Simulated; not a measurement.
Reaction (ligand exchange at a B–C bond): `BCB(C)O` + `OB[SiH2][AlH2]` → `BOB[SiH2][AlH2]` + `CB(C)O`

Isolated molecules relaxed with PBE0-D4/def2-TZVP; ΔE leaves out vibrations. CCSD(T)/CBS adds triple-zeta CCSD(T) − MP2 to the extrapolated MP2 energy (def2 sets, frozen cores). Functionals use def2-TZVPP. B3LYP here is the variant with VWN-RPA as its local correlation; programs differ in this. One conformer a species, not always the lowest.

| level | ΔE (kJ/mol) | difference from CCSD(T)/CBS |
| --- | --- | --- |
| PBE-D4 | -97.4 | -1.1 |
| r2SCAN0-D4 | -98.2 | -1.9 |
| BHLYP-D4 | -106.8 | -10.5 |
| CAM-B3LYP-D4 | -107.4 | -11.1 |
| BLYP | -111.9 | -15.6 |
| r2SCAN | -99.7 | -3.4 |
| B3LYP | -109.3 | -13.0 |
| HF/def2-SVP | -114.4 | -18.1 |
| SCS-MP2/def2-QZVPP | -97.6 | -1.3 |
| HF/CBS(def2) | -110.5 | -14.2 |
| CCSD(T)/CBS | -96.3 | 0 |

Largest T1 diagnostic among the species: 0.017.

From BLYP to BHLYP (50 % exact exchange), in def2-TZVPP and without D4, ΔE moves by +3.5 kJ/mol. In def2-TZVPP, CCSD(T) changes the Hartree–Fock value by +15.2 kJ/mol (the triples alone add +1.4 kJ/mol) and MP2 changes it by +16.5 kJ/mol.

CCSD(T)/CBS has its own doubt, a few kJ/mol and more with outer-core shells, so smaller differences from it don't rank the levels.

Wall-clock times of runs on species here (10 to 13 atoms): PBE-D4/def2-TZVPP single point (4 runs), 1.4 to 3.5 s each; PBE0-D4/def2-TZVP vibrational analysis (4 runs), 63 s to 3.3 min each. They ran on 2 to 4 threads of various AMD EPYC and Arm Neoverse processors (where recorded). Some hosts were shared with other jobs. The program was a development build.
